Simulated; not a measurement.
A set of 12 reactions (ligand exchange), with CCSD(T)/CBS values in kJ/mol:

| reaction | ΔE |
| --- | --- |
| `[SiH3][Ga]([Cl])[Cl]` + CH₃NH₂ → `C[NH][Ga]([Cl])[Cl]` + SiH₄ | -18.2 |
| `[GeH3][SiH2][GeH2][GeH3]` + `[NH2][GeH2][F]` → `[F][GeH2][NH][GeH3]` + `[GeH3][SiH2][GeH3]` | 31.3 |
| `C#CB(Cl)Cl` + H–F → `FB(Cl)Cl` + `C#C` | -84.0 |
| `F[SiH2]C=S` + `CN[SiH](O)O` → `CN([SiH2]F)[SiH](O)O` + `C=S` | -72.3 |
| `C/[C]([GeH3])=C\F` + `NC1=C[SiH2]1` → `[GeH3][NH]C1=C[SiH2]1` + `C/C=C\F` | -18.4 |
| `BC(C)=N` + `CNCF` → `BN(C)CF` + `CC=N` | -145.7 |
| `[O]=[W]([OH])([OH])=[S]` + NH₃ → `[NH2][W](=[O])([OH])=[S]` + H₂O | 20.0 |
| `CB(F)[SiH2][AlH2]` + `BCO` → `BCO[SiH2][AlH2]` + `CBF` | -84.7 |
| `[F][GeH2][SiH2][SiH3]` + H₂Te → `[SiH3][TeH]` + `[F][GeH2][SiH3]` | -50.8 |
| `B[SiH2]F` + HBr → `B[SiH2]Br` + H–F | 29.3 |
| `C[SiH](N)NC#N` + H₂Te → `C[SiH](N)[TeH]` + `N#CN` | 11.5 |
| `NBO[SiH3]` + H–F → `FBO[SiH3]` + NH₃ | -30.3 |

Calculated with an electronic-structure code (gas phase, PBE0-D4/def2-TZVP geometries, no zero-point term in ΔE). CCSD(T)/CBS is the MP2 limit (def2-TZVPP, def2-QZVPP) plus CCSD(T) − MP2 in def2-TZVPP, frozen cores. This one scheme is used for every species. Double bonds are as drawn, so ΔE can hold a change between cis and trans. DFT in def2-TZVPP. Elements past krypton have def2 core potentials. For Br, Ga, Ge, Te, W outer-core shells are correlated without core-valence functions, which leaves a few kJ/mol of doubt a bond. Scalar relativity is left out up to krypton. One conformer a species, not always the lowest. Close contacts that the SMILES don't draw, and that count in the energies: O···B 1.68 Å in `BCO`.

(1) Give the mean, mean absolute and largest difference (level minus CCSD(T)/CBS, kJ/mol) for: PBE-D4, r2SCAN-D4, ωB97M-V, B2PLYP, PBE, PBE0, MP2/def2-TZVPP, SCS-MP2/def2-TZVPP, CCSD/def2-TZVPP, CCSD(T)/def2-TZVPP, HF/def2-QZVPP, MP2/def2-QZVPP, SCS-MP2/def2-QZVPP, HF/CBS(def2). (An estimate is asked.)

The largest T1 diagnostic in the set is 0.023, for `[O]=[W]([OH])([OH])=[S]` (customary mark 0.02).

CCSD(T)/CBS is a level of theory with its own doubt, and the functionals carry their triple-zeta basis error, so these figures describe this set and don't rank the functionals.

## Answers

(1) Computed: 
| level | mean | mean absolute | largest |
| --- | --- | --- | --- |
| PBE-D4 | 8.1 | 9.8 | 28.9 |
| r2SCAN-D4 | 4.0 | 5.7 | 11.9 |
| ωB97M-V | 0.8 | 3.6 | -10.5 |
| B2PLYP | 0.6 | 4.4 | 10.5 |
| PBE | 8.6 | 9.9 | 30.0 |
| PBE0 | 5.2 | 6.7 | 17.7 |
| MP2/def2-TZVPP | -1.6 | 2.7 | -10.0 |
| SCS-MP2/def2-TZVPP | -2.5 | 5.1 | -10.4 |
| CCSD/def2-TZVPP | -0.7 | 4.6 | 8.7 |
| CCSD(T)/def2-TZVPP | 0.4 | 3.8 | 7.2 |
| HF/def2-QZVPP | -8.1 | 15.4 | -55.4 |
| MP2/def2-QZVPP | -2.0 | 3.3 | -8.5 |
| SCS-MP2/def2-QZVPP | -2.9 | 4.3 | -11.8 |
| HF/CBS(def2) | -8.2 | 15.5 | -55.8 |

Wall times of runs on species here (2 to 15 atoms): PBE-D4/def2-TZVPP single point (44 runs), 0.2 to 9.5 s each on 2 to 4 threads, plus one NVIDIA H100 GPU for 2 of the runs; B97M-V/def2-TZVPP single point (34 runs), 0.45 to 12 s each on 2 to 4 threads, plus one NVIDIA H100 GPU for one of the runs; MP2/def2-QZVPP single point (31 runs), 4.9 to 38 s each on 2 to 4 threads, plus one NVIDIA H100 GPU for 3 of the runs; PBE0-D4/def2-TZVP vibrational analysis (34 runs), 0.8 s to 5.2 min each on 2 to 4 threads, plus one NVIDIA H100 GPU for 3 of the runs. They ran on various AMD EPYC, Arm Neoverse and Intel Xeon processors (where recorded). Some hosts and some GPUs were shared, so the times are rough. The program was a development build.
